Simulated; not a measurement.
Input (CAM-B3LYP/def2-TZVPD):

Input:
```yaml
crystal:
  periodic: [false, false, false]
  atoms:
    - {symbol: Sn, position_ang: [0.00378520, -0.00760864, 0.66407584]}
    - {symbol: Cl, position_ang: [1.25285879, 1.47717469, -0.96695857]}
    - {symbol: Cl, position_ang: [-1.26399173, -1.45479634, -0.98620567]}
basis:
  gaussian:
    orbitals: def2-TZVPD
hamiltonian:
  xc: {name: CAM-B3LYP}
total_charge: -1
magnetization: {spin_polarized: true, initial_magnetization: 1}
output: {forces: true}
```

End of the output:

```
268 factors; integrals over basis functions are off by at most 5.1e-5 eV
mean field: 1.14 GiB planned
mean field evaluation 1: about -30882.1594 eV, gradient 1.0e1 eV
mean field evaluation 2: about -30882.3369 eV, gradient 8.8e0 eV
mean field evaluation 4: about -30882.6211 eV, gradient 2.9e-1 eV
mean field evaluation 8: about -30882.7209 eV, gradient 2.6e-2 eV
mean field evaluation 16: about -30882.7209 eV, gradient 2.5e-5 eV
mean field -30882.72092888 eV, -1134.9190610762 hartree, gradient 2.5e-5 eV, S^2 0.754111; 0 other end points of the search recorded, 0 dependent functions left out
the calculation of the forces begins
reference -30882.72103433 eV, -1134.9190649514 hartree; 29, 28 occupied and 119, 120 virtual orbitals, 1056 factors
Total energy: -30882.72103433 eV, -1134.9190649514 hartree
Atom 0 at     0.003785    -0.007609     0.664076 Å, force    -0.001042     0.002095    -0.182849 eV/Å
Atom 1 at     1.252859     1.477175    -0.966959 Å, force    -0.079769    -0.094581     0.090811 eV/Å
Atom 2 at    -1.263992    -1.454796    -0.986206 Å, force     0.080811     0.092486     0.092039 eV/Å
Dipole moment:     0.003952    -0.007944     0.693304 e Å
```
